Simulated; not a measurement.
The numbers below are computed, except where a source is named.
Th4+, 86 electrons, occupied as [Xe] 4f14 5d10 6p6 7p2 (not the ground configuration). Level of theory: scalar-relativistic Kohn-Sham, PBEsol, spin-polarised, spherical densities, point nucleus; open shells are filled with parallel spins first (spin-orbit coupling, left out, can overturn this in heavy ions) (a radial shooting solver on a logarithmic mesh with Libxc functionals).

Normalised radial functions P(r) = r R(r), r in bohr:

```
   r/bohr * 5p up, o 5d down, + 6p up (the largest magnitude, 1.23, reaches the edge; | marks zero, & curves that meet)
 0.001226                             &
 0.001949                             &
 0.003125                             &*
  0.00501                             o&
 0.007968                             o+ *
  0.01277                             o +  *
  0.02032                             |o +   *
  0.03257                             |  o+   *
  0.05222                             | + *  o
  0.08305                     *    +  |         o
   0.1331                   *    +    |     o
   0.2135                   o         |    +    *
   0.3395                 o           |    +       *
   0.5443         *         +         |            o
   0.8656  *                       +  |                          o
    1.388                     *       |            o    +
    2.225                             * o           +
    3.538                             &  +
    5.673                             &
    9.022                             &
```

5p up: eigenvalue -238.98 eV, 3 radial nodes at r = 0.0614, 0.176, 0.419 bohr, <r> = 0.783 bohr, 90 % of the charge inside 1.11 bohr. 5d down: eigenvalue -138.69 eV, 2 radial nodes at r = 0.161, 0.443 bohr, <r> = 0.920 bohr, 90 % of the charge inside 1.34 bohr. 6p up: eigenvalue -65.139 eV, 4 radial nodes at r = 0.0613, 0.174, 0.403, 0.918 bohr, <r> = 1.73 bohr, 90 % of the charge inside 2.45 bohr.

Time and hardware: the run behind this took 0.34 s of wall time on one thread (processor not recorded).
